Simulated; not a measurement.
Relaxation path of HfCl2(OH)2 (start shape: square planar, trans Cl/O, Cl/O). Level of theory: B3LYP (VWN5)/def2-TZVP with def2 ECPs, restricted.

```xyz
7

Hf     0.3610     0.3610     0.0000
Cl     3.2211     0.3610     0.0000
Cl     0.3610     3.2211     0.0000
O     -2.1275     0.3610     0.0000
H     -2.5374     0.3610    -0.8791
O      0.3610    -2.1275     0.0000
H      0.3610    -2.5374     0.8791
```
Charge 0, spin multiplicity 1.

Energy above the end point at the optimiser's evaluations (trial steps that it rejected included):

(evaluation, kcal/mol): (1, 186.06); (3, 77.58); (4, 54.37); (6, 35.96); (8, 18.34); (9, 10.97); (11, 2.04); (12, 0.52); (14, 0.01); (16, 0.01); (17, 0.00); (19, 0.00)

Distances along the way (Å):

```json
[
 {"evaluation": "1", "Hf1–O4": "2.49", "Hf1–O6": "2.49", "Hf1–Cl2": "2.86"},
 {"evaluation": "4", "Hf1–O4": "1.93", "Hf1–O6": "1.93", "Hf1–Cl2": "2.45"},
 {"evaluation": "8", "Hf1–O4": "1.93", "Hf1–O6": "1.93", "Hf1–Cl2": "2.41"},
 {"evaluation": "11", "Hf1–O4": "1.92", "Hf1–O6": "1.92", "Hf1–Cl2": "2.39"},
 {"evaluation": "15", "Hf1–O4": "1.91", "Hf1–O6": "1.91", "Hf1–Cl2": "2.37"},
 {"evaluation": "19", "Hf1–O4": "1.91", "Hf1–O6": "1.91", "Hf1–Cl2": "2.38"}
]
```

Outcome: the intended bonds are there, in a shape that is tetrahedral; minimum (C2v). Spin–orbit coupling is left out, which matters for heavy atoms.
